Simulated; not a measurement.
Reactions of `[BH2][Al]([CH3])[CH3]`.

Isolated molecules relaxed with PBE0-D4/def2-TZVP; ΔE leaves out vibrations. CCSD(T)/CBS adds triple-zeta CCSD(T) − MP2 to the extrapolated MP2 energy (def2 sets, frozen cores). This one scheme is used for every species, atoms too. DFT in def2-TZVPP. No spin–orbit coupling; open shells (•) take unrestricted orbitals. Spin–orbit coupling would lower the free atoms: a little for Al, B, C. Bonds to Se, Zn are less sure, by a few kJ/mol each and by 10 to 20 or more in all where they break to atoms, as the def2 sets lack core-valence functions. Scalar relativity is left out up to krypton. Each species was taken in one conformer, which may not be the lowest.

| reaction | CCSD(T)/CBS(def2) (eV) |
| --- | --- |
| `[BH2][Al]([CH3])[CH3]` + `O=C/C=C\O` → `[CH3][Al-]1([CH3])[O]C=CC=[O+]1` + BH₃ | -3.00 |
| `[BH2][Al]([CH3])[CH3]` + `N=C=C=O` → `CN=C=C=O` + `[BH2][AlH][CH3]` | ? |
| `[BH2][Al]([CH3])[CH3]` → Al• + B• + 2 C• + 8 H• | 42.69 |
| `[BH2][Al]([CH3])[CH3]` + `C[NH][ZnH]` → `B[N](C)[ZnH]` + `[CH3][AlH][CH3]` | -2.03 |
| `[BH2][Al]([CH3])[CH3]` + `C=C` → `C=[CH][Al]([CH3])[CH3]` + BH₃ | -0.39 |
| `[BH2][Al]([CH3])[CH3]` + `[OH][AlH2]` → `[BH2][Al]([CH3])[O][AlH2]` + CH₄ | -1.79 |
| `[BH2][Al]([CH3])[CH3]` + H–F → `[CH3][Al]([CH3])[F]` + BH₃ | -2.34 |
| `[BH2][Al]([CH3])[CH3]` + `CC(C)S` → `CC(C)[S][Al]([CH3])[CH3]` + BH₃ | -1.55 |
| `[BH2][Al]([CH3])[CH3]` + `O[SiH](S)Cl` → `BO[SiH](S)Cl` + `[CH3][AlH][CH3]` | ? |
| `[BH2][Al]([CH3])[CH3]` + `F[SiH2][SeH]` → `B[Se][SiH2]F` + `[CH3][AlH][CH3]` | ? |

Problem. Fill in the missing values. (Estimate.)

Solution. The calculation gave: `[BH2][Al]([CH3])[CH3]` + `N=C=C=O` → `CN=C=C=O` + `[BH2][AlH][CH3]`: +0.58 eV; `[BH2][Al]([CH3])[CH3]` + `O[SiH](S)Cl` → `BO[SiH](S)Cl` + `[CH3][AlH][CH3]`: -1.69 eV; `[BH2][Al]([CH3])[CH3]` + `F[SiH2][SeH]` → `B[Se][SiH2]F` + `[CH3][AlH][CH3]`: -1.23 eV.

Largest T1 diagnostic: 0.019, for `N=C=C=O`.

Wall times of runs on species here (2 to 20 atoms): PBE0-D4/def2-TZVPP single point (23 runs), 0.15 to 4.2 s each on 2 to 4 threads, plus one NVIDIA H100 GPU for 2 of the runs; PBE0-D4/def2-TZVP vibrational analysis (18 runs), 1.2 s to 2.9 min each on 2 to 4 threads. They ran on various AMD EPYC, Arm Neoverse and Intel Xeon processors (where recorded). Some hosts and some GPUs were shared, so the times are rough. The program was a development build.
